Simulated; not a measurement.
Fm3+, configuration [Rn] 5f11. Calculated with a radial shooting solver on a logarithmic mesh with Libxc functionals: scalar-relativistic Kohn-Sham, exchange-only LDA, spin-polarised, spherical densities, point nucleus; open shells are filled with parallel spins first (spin-orbit coupling, left out, can overturn this in heavy ions).

Radial electron density D(r) = 4 pi r^2 rho(r):

r (bohr)   D(r) (e/bohr)   spin D(r)
0.0008979          31.16  -0.0000308
0.001037           36.86  -0.0000361
0.001207           43.79  -0.0000424
0.001394           51.28  -0.0000491
0.00161            59.69  -0.0000564
0.001859           69.00  -0.0000641
0.002165           79.72  -0.0000725
0.0025             90.53  -0.0000804
0.002887           101.7  -0.0000878
0.003334           112.9  -0.0000941
0.003882           124.2  -0.0000990
0.004483           133.7   -0.000101
0.005177           141.4   -0.000101
0.005979           146.6  -0.0000989
0.00696            149.0  -0.0000945
0.008039           147.9  -0.0000911
0.009284           144.1  -0.0000922
0.01072            138.4   -0.000104
0.01248            132.4   -0.000136
0.01441            129.0   -0.000197
0.01665            130.2   -0.000299
0.01923            137.7   -0.000449
0.02238            152.6   -0.000668
0.02585            170.8   -0.000926
0.02985            188.5    -0.00120
0.03448            199.9    -0.00137
0.04014            200.3    -0.00114
0.04635            189.4    0.000260
0.05353            173.2     0.00450
0.06182            161.3      0.0150
0.07197            162.4      0.0397
0.08312            176.6      0.0858
0.09599            192.8       0.167
0.1109             196.2       0.292
0.1291             177.9       0.476
0.149              149.2       0.677
0.1721             129.1       0.855
0.1988             129.4       0.938
0.2314             142.9       0.846
0.2673             146.2       0.579
0.3087             127.4       0.231
0.3565             94.68    0.000928
0.415              65.50       0.127
0.4793             53.61       0.709
0.5535             52.02        1.64
0.6392             50.27        2.60
0.7442             43.20        3.28
0.8594             33.97        3.41
0.9925             25.87        3.06
1.146              19.84        2.41
1.334              14.80        1.63
1.541              10.49       0.993
1.78               6.654       0.526
2.055              3.667       0.239
2.393              1.636      0.0861
2.763             0.6294      0.0269
3.192             0.1966     0.00678
3.686            0.04874     0.00136
4.291           0.008516    0.000186
4.955           0.001237   0.0000184

D(r) has 4 maxima, at r = 0.00713, 0.0373, 0.106, 0.255 bohr, and minima at 0.0150, 0.0659, 0.184 bohr, inside which lie 1.81, 10.69, 30.17 electrons.

Timing: the run behind this took 0.41 s on one thread (processor not recorded).
